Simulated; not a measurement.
Reactions of BH8NSi2, SMILES `B[SiH2]N[SiH3]`.

Computed with an electronic-structure code on PBE0-D4/def2-TZVP structures; ΔE is electronic, products minus reactants. CBS: MP2 limit from def2 TZ/QZ plus the TZ coupled-cluster correction, frozen cores. This one scheme is used for every species. Double bonds are as drawn, so ΔE can hold a change between cis and trans. DFT in def2-TZVPP. No spin–orbit coupling; open shells (•) take unrestricted orbitals. For Br, Se outer-core shells are correlated without core-valence functions, which leaves a few kJ/mol of doubt a bond. Scalar relativity is left out up to krypton. One conformer a species, not always the lowest.

| reaction | CCSD(T)/CBS(def2) (kcal/mol) |
| --- | --- |
| `B[SiH2]N[SiH3]` + `C/N=C\N` → `C/N=C/N[SiH3]` + `B[SiH2]N` | -2.0 |
| `B[SiH2]N[SiH3]` + H₂Se → `[SiH3]N[SiH2][SeH]` + BH₃ | ? |
| `B[SiH2]N[SiH3]` + `C[SiH2][NH][AlH2]` → `BC[SiH2][NH][AlH2]` + `[SiH3]N[SiH3]` | -10.6 |
| `B[SiH2]N[SiH3]` → `[BH2]`• + `[SiH2]N[SiH3]`• | 89.0 |
| `B[SiH2]N[SiH3]` + `NC(N)(F)F` → `NC(F)(F)N[SiH3]` + `B[SiH2]N` | ? |
| `B[SiH2]N[SiH3]` + HBr → `[SiH3]N[SiH2]Br` + BH₃ | -31.0 |
| `B[SiH2]N[SiH3]` → `BN[SiH3]` + `[SiH2]` | ? |
| `B[SiH2]N[SiH3]` + `BS` → `BSB` + `[SiH3]N[SiH3]` | -22.3 |
| `B[SiH2]N[SiH3]` → `NB[SiH2][SiH3]` | -15.3 |
| `B[SiH2]N[SiH3]` + `CBr` → `B[SiH2]CBr` + `N[SiH3]` | 14.3 |

Q: Fill in the missing values. (An estimate is asked.)

A: The calculation gave: `B[SiH2]N[SiH3]` + H₂Se → `[SiH3]N[SiH2][SeH]` + BH₃: -22.3 kcal/mol; `B[SiH2]N[SiH3]` + `NC(N)(F)F` → `NC(F)(F)N[SiH3]` + `B[SiH2]N`: +2.4 kcal/mol; `B[SiH2]N[SiH3]` → `BN[SiH3]` + `[SiH2]`: +29.8 kcal/mol.

Largest T1 diagnostic: 0.015, for `BS`.

Wall times of runs on species here (2 to 14 atoms): PBE0-D4/def2-TZVPP single point (24 runs), 0.25 to 9.6 s each on 2 to 4 threads; CCSD(T)/def2-TZVPP single point (24 runs), 0.35 s to 13 min each on 2 to 4 threads, plus one NVIDIA H100 GPU for one of the runs. They ran on various AMD EPYC, Arm Neoverse and Intel Xeon processors (where recorded). Some hosts and some GPUs were shared with other jobs. The program was a development build.
